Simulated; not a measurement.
Spin states of VH3, started trigonal planar. Each multiplicity (1, 3) was relaxed separately from this start (or a copy with other small noise):

```xyz
4

V      0.0033    -0.0081     0.0220
H      1.8273    -0.0140    -0.0082
H     -0.9057     1.6107    -0.0247
H     -0.9250    -1.5886     0.0109
```

Charge 0. Energies are electronic, without zero-point terms. Only these multiplicities were tried. The multiplicity alone is fixed; the spatial state is the one that the search reached.

Results with PBE/def2-TZVP (unrestricted):

| state | ΔE (kcal/mol) | <S²> | point group | bonding | Hessian |
|---|---|---|---|---|---|
| broken-symmetry M_S = 0 state | 11.7 | 1.01 | D3h | same bonds, trigonal planar | minimum |
| triplet | 0.0 | 2.05 | D3h | same bonds, trigonal planar | one small imaginary mode, 49i cm⁻¹ (out-of-plane umbrella); not confirmed as a minimum |

- broken-symmetry M_S = 0 state: distances V1–H2 1.670 Å, V1–H3 1.671 Å, V1–H4 1.670 Å; angles at V1 120, 120, 120°.
- triplet: distances V1–H2 1.676 Å, V1–H3 1.676 Å, V1–H4 1.676 Å; angles at V1 120, 120, 120°.

broken-symmetry M_S = 0 state: With <S²> = 1.01, this M_S = 0 solution mixes singlet and triplet and is not a pure singlet.
